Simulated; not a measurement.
Reaction (isomerisation): `Cc1ccc(C)c(C)c1` → `Cc1cc(C)cc(C)c1`

Program: an electronic-structure code. Geometries: PBE0-D4/def2-TZVP. ΔE: electronic, gas phase. CCSD(T)/CBS is the MP2 limit (def2-TZVPP, def2-QZVPP) plus CCSD(T) − MP2 in def2-TZVPP, frozen cores. DFT in def2-TZVPP.

```json
{"level": "r2SCAN0-D4", "ΔE (kJ/mol)": "0.3"}
{"level": "RPA@PBE/def2-TZVPP", "ΔE (kJ/mol)": "-0.3"}
```

(1) What does CCSD(T)/CBS give? (Best estimate.)

Largest T1 diagnostic among the species: 0.010.

## Answers

(1) Computed: +1.1 kJ/mol. The listed levels differ from it by -0.8, -1.4 kJ/mol.

In def2-TZVPP, CCSD(T) changes the Hartree–Fock value by +4.4 kJ/mol (the triples alone add +0.5 kJ/mol) and MP2 changes it by +5.9 kJ/mol. Leaving LDA and LC-ωPBE aside and taking each functional with its dispersion term where it has one, the values, not all of them listed here, spread over 1.9 kJ/mol, from B2PLYP to revPBE-D4. LDA lies +3.5 kJ/mol from PBE without D4.

CCSD(T)/CBS has its own doubt, a few kJ/mol and more with outer-core shells, so smaller differences from it don't rank the levels.

Wall-clock times of runs on species here (21 atoms): LC-wPBE/def2-TZVPP single point (2 runs), 2.7 to 3.6 s each; CCSD(T)/def2-TZVPP single point (2 runs), 34 to 36 s each. They ran on one NVIDIA H100 GPU, with 2 threads of AMD EPYC 7R13. The hosts and some GPUs were shared, so the times are rough. The program was a development build.
